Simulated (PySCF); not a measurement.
**[Cr(NCS)6]3-: what the settings change**

[Cr(NCS)6]3- holds Cr(III), d3, at total charge -3. The structure is a PBE0-D3(BJ)/def2-SVP, IEF-PCM water geometry optimised for multiplicity 4; coordination octahedral, point group C1, metal–donor distances 1.99 Å.

```
19

Cr    0.000    0.000    0.000
N     0.000    0.002    1.990
C     0.016    0.030    3.168
S     0.036    0.066    4.788
N     0.000    0.001   -1.990
C     0.008    0.003   -3.168
S     0.018    0.005   -4.789
N     1.990    0.001   -0.002
C     3.167    0.023   -0.042
S     4.787    0.053   -0.093
N    -1.991    0.002   -0.002
C    -3.169    0.025    0.004
S    -4.789    0.055    0.010
N    -0.002    1.990    0.001
C    -0.016    3.168    0.017
S    -0.035    4.789    0.037
N    -0.001   -1.991   -0.001
C    -0.006   -3.169   -0.010
S    -0.012   -4.790   -0.023
```

Method (PySCF 2.14, density fitting): CASSCF(3,5) with orbitals averaged over all microstates of the shell, strongly contracted NEVPT2 on the averaged canonical orbitals; basis x2c-TZVPall on the metal, x2c-SVPall elsewhere; spin-free X2C; IEF-PCM water; spin-orbit coupling by state interaction with the mean-field operator over all roots.

Base run: NEVPT2 ground state 4A2g-like, next 2Eg-like at 16634, then 2Eg-like at 16634 cm⁻¹, 10Dq(CASSCF) 17953, B(CASSCF) 1003, ζ 256 cm⁻¹, g 1.975 1.975 1.975, μeff(300 K) 3.85 μB.

Question: What happens with orbitals averaged over the highest spin alone?

Answer: NEVPT2 ground state 4A2g-like, next 2Eg-like at 16826, then 2Eg-like at 16826 cm⁻¹, 10Dq(CASSCF) 17940, B(CASSCF) 1028, ζ 262 cm⁻¹, g 1.973 1.973 1.973, μeff(300 K) 3.84 μB.

NEVPT2 lifts 4T2g-like from 17906 to 21174 cm⁻¹; on the d shell alone it tends to overshoot states that fill the eg-type orbitals. NEVPT2 on the d shell alone tends to put d–d bands too high for such charged or covalently bound ions.

Run times: two timed runs behind this (inputs of 19 atoms) took 2.4 min of wall time each, on one thread of Arm Neoverse V2. The hosts were shared, so the times are rough.
